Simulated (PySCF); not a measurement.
Isomers of C8H9OP, one GFN2-xTB conformer each. Single-point energies are computed at PBE0/pcSseg-1 (PySCF, gas phase, no added dispersion term), electronic only.

| SMILES | GFN2-xTB relative energy (kJ/mol) |
| --- | --- |
| C#CCP1(=O)C=CCC=C1 | 81.4 |
| C=Pc1ccc(OC)cc1 | 61.4 |
| C#Cc1pc(C)oc1CC | 97.0 |
| C=Cc1pcoc1C1CC1 | 76.3 |
| CC(=O)c1cccpc1C | 13.9 |
| CC(=O)c1cpcc(C)c1 | 0.0 |
| CC(=O)c1ccpcc1C | 6.2 |

Conformers: `[CH:1]#[C:2][CH2:3][P:4]1(=[O:5])[CH:6]=[CH:7][CH2:8][CH:9]=[CH:10]1` with C2–C3–P4–O5 180°, C3–P4–C6–C7 -95°, C6–C7–C8–C9 -25°, C7–C8–C9–C10 25°, C3–P4–C10–C9 94°; `[CH2:1]=[P:2][c:3]1[cH:4][cH:5][c:6]([O:7][CH3:8])[cH:9][cH:10]1` with C1–P2–C3–C4 43°, C5–C6–O7–C8 1°; `[CH:1]#[C:2][c:3]1[p:4][c:5]([CH3:6])[o:7][c:8]1[CH2:9][CH3:10]` with O7–C8–C9–C10 99°; `[CH2:1]=[CH:2][c:3]1[p:4][cH:5][o:6][c:7]1[CH:8]1[CH2:9][CH2:10]1` with C1–C2–C3–P4 5°, O6–C7–C8–C9 33°; `[CH3:1][C:2](=[O:3])[c:4]1[cH:5][cH:6][cH:7][p:8][c:9]1[CH3:10]` with C1–C2–C4–C5 -49°; `[CH3:1][C:2](=[O:3])[c:4]1[cH:5][p:6][cH:7][c:8]([CH3:9])[cH:10]1` with C1–C2–C4–C5 5°; `[CH3:1][C:2](=[O:3])[c:4]1[cH:5][cH:6][p:7][cH:8][c:9]1[CH3:10]` with C1–C2–C4–C5 34°.

Problem. What does PBE0/pcSseg-1 give for the same structures?

Solution. 
| SMILES | PBE0/pcSseg-1 E (Eh) | PBE0/pcSseg-1 (kJ/mol) | GFN2-xTB (kJ/mol) | point group |
| --- | --- | --- | --- | --- |
| CC(=O)c1cpcc(C)c1 | -726.20016 | 0.0 | 0.0 | – |
| CC(=O)c1ccpcc1C | -726.19414 | 15.8 | 6.2 | C1 |
| CC(=O)c1cccpc1C | -726.19060 | 25.1 | 13.9 | C1 |
| C=Pc1ccc(OC)cc1 | -726.15700 | 113.3 | 61.4 | C1 |
| C=Cc1pcoc1C1CC1 | -726.13168 | 179.8 | 76.3 | near Cs |
| C#Cc1pc(C)oc1CC | -726.12429 | 199.2 | 97.0 | C1 |
| C#CCP1(=O)C=CCC=C1 | -726.11593 | 221.1 | 81.4 | Cs |

Both levels put the same isomer lowest; measured from each level's own lowest isomer, the values differ by up to 139.7 kJ/mol (C#CCP1(=O)C=CCC=C1: 81.4 against 221.1). As drawn, the lowest has an aromatic ring and a C=O bond, which the highest lacks; the highest has a C≡C bond, a P=O bond and a C=C bond outside aromatic rings, which the lowest lacks. Neighbours about 10 kJ/mol apart or less (CC(=O)c1ccpcc1C and CC(=O)c1cccpc1C) can change places with a better method, another conformer or zero-point energy.

Problem. Which frontier levels, dipoles and rotational constants go with these structures?

Solution. 
| SMILES | HOMO (eV, PBE0/pcSseg-1) | LUMO (eV) | dipole (D) | A, B, C (MHz) |
| --- | --- | --- | --- | --- |
| CC(=O)c1cpcc(C)c1 | -7.29 | -2.04 | 1.19 | 1752, 884.1, 592.3 |
| CC(=O)c1ccpcc1C | -7.32 | -2.24 | 1.84 | 2108, 865.2, 636.3 |
| CC(=O)c1cccpc1C | -7.21 | -1.81 | 2.94 | 1955, 942.7, 681.8 |
| C=Pc1ccc(OC)cc1 | -6.42 | -1.61 | 2.82 | 3690, 563.3, 500.5 |
| C=Cc1pcoc1C1CC1 | -6.28 | -0.97 | 2.06 | 1895, 908.2, 645.0 |
| C#Cc1pc(C)oc1CC | -6.43 | -0.79 | 1.95 | 1646, 970.4, 645.4 |
| C#CCP1(=O)C=CCC=C1 | -7.41 | -0.81 | 4.80 | 1387, 1281, 928.2 |

Problem. As an exercise, what shares would exp(−E/RT) give at 1000 K from these electronic energies alone (no entropy, no degeneracies)?

Solution. RT = 8.314 kJ/mol: CC(=O)c1cpcc(C)c1 83.4 %, CC(=O)c1ccpcc1C 12.5 %, CC(=O)c1cccpc1C 4.1 %, C=Pc1ccc(OC)cc1 under 0.1 %, C=Cc1pcoc1C1CC1 under 0.1 %, C#Cc1pc(C)oc1CC under 0.1 %, C#CCP1(=O)C=CCC=C1 under 0.1 %.

Timing: 7 timed runs behind this (PBE0/pcSseg-1 NMR shielding; inputs of 19 atoms) needed 34 to 64 s of wall time each (median 46 s), on one thread of various Arm Neoverse and Intel Xeon processors (where recorded). Some hosts were shared with other jobs.
